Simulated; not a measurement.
Calculated with an electronic-structure code (gas phase, PBE0-D4/def2-TZVP geometries, no zero-point term in ΔE). CCSD(T)/CBS is the MP2 limit (def2-TZVPP, def2-QZVPP) plus CCSD(T) − MP2 in def2-TZVPP, frozen cores. This one scheme is used for every species, atoms too. Functionals use def2-TZVPP. HSE06 is defined as in plane-wave codes. No spin–orbit coupling; open shells (•) take unrestricted orbitals. Spin–orbit coupling would lower the free atoms: a little for C, Cl, O, Si. One conformer a species, not always the lowest.

`CO[SiH](Cl)Cl` → C• + 2 Cl• + 4 H• + O• + Si•  (atomization)

```csv
level,ΔE (eV),difference from CCSD(T)/CBS
revPBE-D4,33.49,-0.52
B97M-V,34.12,0.11
r2SCAN0-D4,33.53,-0.48
HSE06-D4,33.85,-0.16
CAM-B3LYP-D4,33.87,-0.14
B2PLYP,33.41,-0.60
PBE,34.08,0.07
r2SCAN,34.00,-0.01
r2SCANh,33.78,-0.23
LC-ωPBE,33.60,-0.41
CCSD/def2-SVP,31.17,-2.84
HF/def2-TZVPP,25.04,-8.97
MP2/def2-TZVPP,33.82,-0.19
CCSD(T)/def2-TZVPP,32.98,-1.03
MP2/def2-QZVPP,34.44,0.43
HF/CBS(def2),25.12,-8.89
CCSD(T)/CBS,34.01,0
```

What do rigid-rotor, harmonic-oscillator terms from PBE0-D4/def2-TZVP frequencies (298.15 K, 1 bar) make of the CCSD(T)/CBS value? (An estimate is asked.)

The calculation gave: ΔZPE = -1.51 eV, ΔH = +32.86 eV, ΔS = 923 J/(mol·K), ΔG = +30.01 eV. Open shells count their whole term as degenerate.

Largest T1 diagnostic among the species: 0.012.

Leaving LDA and LC-ωPBE aside and taking each functional with its dispersion term where it has one, the values, not all of them listed here, spread over 1.48 eV, from BHLYP-D4 to PBE-D4. LDA lies +4.57 eV from PBE without D4, its usual overbinding. From BLYP to BHLYP (50 % exact exchange), in def2-TZVPP and without D4, ΔE moves by −0.48 eV: exact exchange takes away binding that semilocal exchange gives to molecules.

For atomizations the MP2-based limit and the directly extrapolated one differ by several kJ/mol either way, and by 10 to 25 for some Ge, Se and Sn compounds, so smaller differences from it don't rank the levels.

Wall-clock times of runs on species here (9 atoms): revPBE-D4/def2-TZVPP single point, 2.1 s; BHLYP-D4/def2-TZVPP single point, 3.3 s; CAM-B3LYP-D4/def2-TZVPP single point, 3.8 s; r2SCAN0-D4/def2-TZVPP single point, 5.5 s; PBE0-D4/def2-TZVP relaxation, 27 s; PBE0-D4/def2-TZVP vibrational analysis, 2.3 min. They ran on 4 threads of Arm Neoverse V1. The hosts were shared with other jobs. The program was a development build.
